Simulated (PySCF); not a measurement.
C4H7, charge +1, singlet, at a GFN2-xTB geometry (a state made from the parent by changing its charge), with bond 9-4 at 1.4 times its length. Base run: CASSCF(4,6)/STO-3G (PySCF).

Here is a job for PySCF.
```python
from pyscf import gto, scf, mcscf
import numpy

mol = gto.M(
    atom='''
C    -0.35493968    1.29007676   -0.47544241
C     0.03659570    0.04120698   -0.01443923
C     1.39977355   -0.21209887    0.03695340
C    -0.95530183   -0.98310075    0.40398788
H    -1.40218545    1.56212367   -0.53743069
H     0.36498769    2.03692771   -0.78526221
H     1.77952494   -1.16323457    0.39200806
H     2.13119640    0.52498764   -0.26927199
H    -2.28386288   -0.35270466    0.79074988
H    -1.14196684   -1.66945538   -0.42338939
H    -0.58404923   -1.57503597    1.23674192
''',
    basis='sto-3g',
    charge=1,
    verbose=4,
)

mf = scf.RHF(mol)
mf.kernel()
mc = mcscf.CASSCF(mf, 6, 4)
mc.fix_spin_(ss=0.0)
mc.kernel()
occ = numpy.linalg.eigvalsh(mc.fcisolver.make_rdm1(mc.ci, mc.ncas, mc.nelecas))[::-1]
ss = mc.fcisolver.spin_square(mc.ci, mc.ncas, mc.nelecas)[0]
print('natural occupations', occ.round(4), ' <S^2>', round(ss, 4))
```

Each row names what was changed in the base input (with any setting that the change needs).

```tsv
change	ΔE vs base (mEh)	natural occupations	<S^2> of the state
base	0.000	1.92 1.87 0.10 0.08 0.02 0.00	0.00
state_average = 2 states	18.504	-	-
orbitals = fixed (CASCI)	23.602	1.94 1.92 0.07 0.06 0.01 0.00	0.00
active space = 6 electrons, 6 orbitals	-11.243	1.98 1.92 1.89 0.10 0.08 0.02	0.00
orbitals = fixed (CASCI); correction = SC-NEVPT2	-180.9	1.94 1.92 0.07 0.06 0.01 0.00	0.00
active space = 4 electrons, 5 orbitals	0.454	1.92 1.87 0.11 0.08 0.02	0.00
active space = 4 electrons, 3 orbitals	(withheld)	(withheld)	0.00
active space = 8 electrons, 7 orbitals	(withheld)	(withheld)	0.00
active space = 6 electrons, 4 orbitals	(withheld)	(withheld)	0.00
conv_tol = 1e-5	0.123	1.92 1.87 0.11 0.08 0.02 0.00	0.00
solver = newton	0.000	1.92 1.87 0.10 0.08 0.02 0.00	0.00
```

Q: Some entries are withheld; supply them.

A: 
- active space = 4 electrons, 3 orbitals, ΔE vs base (mEh): 48.242
- active space = 4 electrons, 3 orbitals, natural occupations: 2.00 1.86 0.14
- active space = 8 electrons, 7 orbitals, ΔE vs base (mEh): -13.933
- active space = 8 electrons, 7 orbitals, natural occupations: 2.00 1.98 1.92 1.90 0.10 0.08 0.02
- active space = 6 electrons, 4 orbitals, ΔE vs base (mEh): 46.839
- active space = 6 electrons, 4 orbitals, natural occupations: 2.00 2.00 1.86 0.14

Active orbitals are taken around the Fermi level unless the row says otherwise; CASSCF can end in different local minima, and two programs can end on different orbitals. State-averaged rows give the lowest state.
